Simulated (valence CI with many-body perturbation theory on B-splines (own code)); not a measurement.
**Th XLI: E2, M1 decay**

Computed by configuration interaction combined with many-body perturbation theory (CI+MBPT): four valence electrons over a frozen Dirac-Fock core [Kr] 4d10, radial functions for each j: 8 s, 8 p, 9 d, 9 f, 6 g, 3 h, 2 i, with the one-electron correlation potential Σ1 (screened to all orders), the two-electron term Σ2, the three-electron term Σ3, Breit, model QED; selected single and double excitations, second order for the rest (own B-spline code, finite nucleus).

The last digits are not significant, and no measured levels were compared; by estimate large intervals hold to a few tenths of a per cent, small ones and those within an open d or f shell to about a per cent. Core correlation moves these levels by up to 7900 cm⁻¹, and in measured spectra 5 to 20 % of such shifts remained as error; rates that hang on mixing are uncertain with them. Only levels of the ground parity were solved; by the run's estimate the other parity begins above the list, which can be wrong where configurations are misplaced.

Lines 1 to 50 of 120 in falling wavelength, among levels below 41.999 eV, chosen from the decays that carry over 1 % of a level's rate. Wavelengths and rates use the calculated energies. Electric multipoles are in the length gauge, E1 and E2 with the static RPA response of the core. Weak lines are less certain than strong ones. Lines between different terms over intervals too small for the method are left out, as are lines whose strength nearly cancels. Where a level lies close to another of its J and parity, the split of strength between their lines is uncertain.

Levels are named by their leading jj configuration (3d3/2^4 stands for four electrons in 3d with j = 3/2), which in mixed levels can hold well under half, so a name can repeat and another be missing. Letters in brackets count levels of one name in rising energy.

| λ vac (nm) | Upper | Lower | Type | A (s⁻¹) | Branch % |
| --- | --- | --- | --- | --- | --- |
| 1434 | (4f5/2^3 4f7/2) J=8 | (4f5/2^3 4f7/2) J=7 | M1 | 3.77e+00 | 100.0 |
| 905.4 | (4f5/2^3 4f7/2) J=7 | (4f5/2^3 4f7/2) J=6 [a] | M1 | 2.88e+01 | 100.0 |
| 687.0 | (4f5/2^2 4f7/2^2) J=0 [a] | (4f5/2^2 4f7/2^2) J=1 | M1 | 1.09e+02 | 1.6 |
| 537.7 | (4f5/2^3 4f7/2) J=3 [a] | (4f5/2^3 4f7/2) J=4 [a] | M1 | 1.32e+02 | 2.1 |
| 484.7 | (4f5/2^4) J=0 | (4f5/2^3 4f7/2) J=1 [a] | M1 | 2.43e-01 | 5.3 |
| 473.4 | (4f5/2^2 4f7/2^2) J=3 [b] | (4f5/2^3 4f7/2) J=4 [c] | M1 | 1.29e+02 | 1.9 |
| 378.9 | (4f5/2^3 4f7/2) J=2 [b] | (4f5/2^3 4f7/2) J=1 [a] | M1 | 6.90e+01 | 2.2 |
| 344.9 | (4f5/2^3 4f7/2) J=4 [a] | (4f5/2^3 4f7/2) J=5 [a] | M1 | 2.40e+02 | 1.5 |
| 330.3 | (4f5/2^2 4f7/2^2) J=9 | (4f5/2^2 4f7/2^2) J=8 [a] | M1 | 2.21e+02 | 1.6 |
| 323.3 | (4f5/2^2 4f7/2^2) J=5 [c] | (4f5/2^2 4f7/2^2) J=4 [a] | M1 | 6.12e+02 | 4.2 |
| 300.6 | (4f5/2^3 4f7/2) J=6 [a] | (4f5/2^3 4f7/2) J=5 [a] | M1 | 1.24e+03 | 100.0 |
| 257.5 | (4f5/2^2 4f7/2^2) J=5 [a] | (4f5/2^3 4f7/2) J=4 [b] | M1 | 8.52e+02 | 6.0 |
| 243.3 | (4f5/2^2 4f7/2^2) J=2 [c] | (4f5/2^3 4f7/2) J=1 [b] | M1 | 1.10e+03 | 5.7 |
| 239.1 | (4f5/2^2 4f7/2^2) J=5 [b] | (4f5/2^2 4f7/2^2) J=6 [a] | M1 | 1.98e+02 | 1.1 |
| 237.5 | (4f5/2^2 4f7/2^2) J=8 [b] | (4f5/2^2 4f7/2^2) J=7 [a] | M1 | 6.93e+02 | 9.2 |
| 229.9 | (4f5/2^2 4f7/2^2) J=5 [b] | (4f5/2^3 4f7/2) J=4 [b] | M1 | 3.43e+02 | 1.9 |
| 229.1 | (4f5/2^2 4f7/2^2) J=0 [a] | (4f5/2^3 4f7/2) J=1 [b] | M1 | 3.87e+02 | 5.6 |
| 224.9 | (4f5/2^4) J=2 | (4f5/2^4) J=4 | E2 | 3.38e-02 | 100.0 |
| 224.3 | (4f5/2^3 4f7/2) J=4 [b] | (4f5/2^3 4f7/2) J=3 [b] | M1 | 1.69e+03 | 36.4 |
| 222.0 | (4f5/2^3 4f7/2) J=5 [b] | (4f5/2^3 4f7/2) J=6 [a] | M1 | 2.37e+02 | 5.9 |
| 207.1 | (4f5/2^2 4f7/2^2) J=3 [b] | (4f5/2^3 4f7/2) J=4 [b] | M1 | 9.10e+01 | 1.3 |
| 205.0 | (4f5/2^3 4f7/2) J=4 [c] | (4f5/2^3 4f7/2) J=5 [b] | M1 | 5.26e+02 | 7.0 |
| 204.6 | (4f5/2^2 4f7/2^2) J=2 [d] | (4f5/2^3 4f7/2) J=1 [b] | M1 | 3.01e+02 | 1.0 |
| 202.8 | (4f5/2^3 4f7/2) J=5 [b] | (4f5/2^3 4f7/2) J=4 [a] | M1 | 1.22e+03 | 30.6 |
| 191.0 | (4f5/2^3 4f7/2) J=4 [b] | (4f5/2^3 4f7/2) J=3 [a] | M1 | 6.44e+02 | 13.9 |
| 168.1 | (4f5/2^3 4f7/2) J=1 [b] | (4f5/2^3 4f7/2) J=2 [b] | M1 | 3.29e+02 | 3.3 |
| 162.8 | (4f5/2^3 4f7/2) J=6 [b] | (4f5/2^3 4f7/2) J=5 [b] | M1 | 5.30e+02 | 23.2 |
| 158.0 | (4f5/2^2 4f7/2^2) J=4 [b] | (4f5/2^3 4f7/2) J=4 [b] | M1 | 1.02e+03 | 5.9 |
| 154.9 | (4f5/2^3 4f7/2) J=1 [a] | (4f5/2^4) J=2 | M1 | 6.41e+03 | 100.0 |
| 153.5 | (4f5/2^2 4f7/2^2) J=5 [b] | (4f5/2^3 4f7/2) J=5 [b] | M1 | 4.18e+03 | 23.2 |
| 153.3 | (4f5/2^3 4f7/2) J=1 [b] | (4f5/2^4) J=0 | M1 | 8.17e+03 | 82.9 |
| 146.3 | (4f5/2^2 4f7/2^2) J=6 [a] | (4f5/2^3 4f7/2) J=6 [a] | M1 | 2.96e+03 | 8.5 |
| 141.0 | (4f5/2^3 4f7/2) J=4 [b] | (4f5/2^3 4f7/2) J=4 [a] | M1 | 9.08e+02 | 19.6 |
| 139.4 | (4f5/2^3 4f7/2) J=4 [c] | (4f5/2^3 4f7/2) J=3 [b] | M1 | 4.45e+03 | 59.3 |
| 137.2 | (4f5/2^2 4f7/2^2) J=7 [a] | (4f5/2^3 4f7/2) J=7 | M1 | 6.38e+03 | 33.8 |
| 136.3 | (4f5/2^3 4f7/2) J=5 [a] | (4f5/2^4) J=4 | M1 | 1.65e+04 | 100.0 |
| 131.0 | (4f5/2^2 4f7/2^2) J=8 [a] | (4f5/2^3 4f7/2) J=8 | M1 | 1.02e+04 | 67.4 |
| 130.8 | (4f5/2^2 4f7/2^2) J=2 [a] | (4f5/2^3 4f7/2) J=2 [b] | M1 | 2.84e+03 | 12.3 |
| 130.7 | (4f5/2^3 4f7/2) J=3 [a] | (4f5/2^4) J=2 | M1 | 1.70e+03 | 26.6 |
| 127.7 | (4f5/2^3 4f7/2) J=5 [b] | (4f5/2^3 4f7/2) J=5 [a] | M1 | 8.58e+02 | 21.5 |
| 125.9 | (4f5/2^3 4f7/2) J=2 [a] | (4f5/2^4) J=2 | M1 | 6.96e+03 | 99.3 |
| 125.4 | (4f5/2^2 4f7/2^2) J=4 [a] | (4f5/2^3 4f7/2) J=3 [b] | M1 | 2.18e+03 | 5.4 |
| 125.4 | (4f5/2^2 4f7/2^2) J=3 [a] | (4f5/2^3 4f7/2) J=2 [b] | M1 | 5.98e+02 | 2.2 |
| 122.0 | (4f5/2^2 4f7/2^2) J=2 [b] | (4f5/2^3 4f7/2) J=2 [b] | M1 | 5.98e+03 | 27.1 |
| 120.3 | (4f5/2^2 4f7/2^2) J=2 [a] | (4f5/2^3 4f7/2) J=3 [b] | M1 | 3.96e+03 | 17.1 |
| 120.0 | (4f5/2^2 4f7/2^2) J=8 [a] | (4f5/2^3 4f7/2) J=7 | M1 | 4.93e+03 | 32.5 |
| 119.1 | (4f5/2^2 4f7/2^2) J=7 [a] | (4f5/2^3 4f7/2) J=6 [a] | M1 | 1.24e+04 | 65.7 |
| 118.7 | (4f5/2^3 4f7/2) J=3 [b] | (4f5/2^4) J=2 | M1 | 1.59e+04 | 90.0 |
| 117.8 | (4f5/2^2 4f7/2^2) J=4 [b] | (4f5/2^3 4f7/2) J=5 [b] | M1 | 2.12e+03 | 12.3 |
| 117.4 | (4f5/2^4) J=0 | (4f5/2^4) J=2 | E2 | 4.38e+00 | 94.8 |

Cost: the calculation behind this needed 3.5 min of wall time on one thread of Intel Xeon 6975P-C (Granite Rapids). The host was shared with other jobs, which can slow a run.
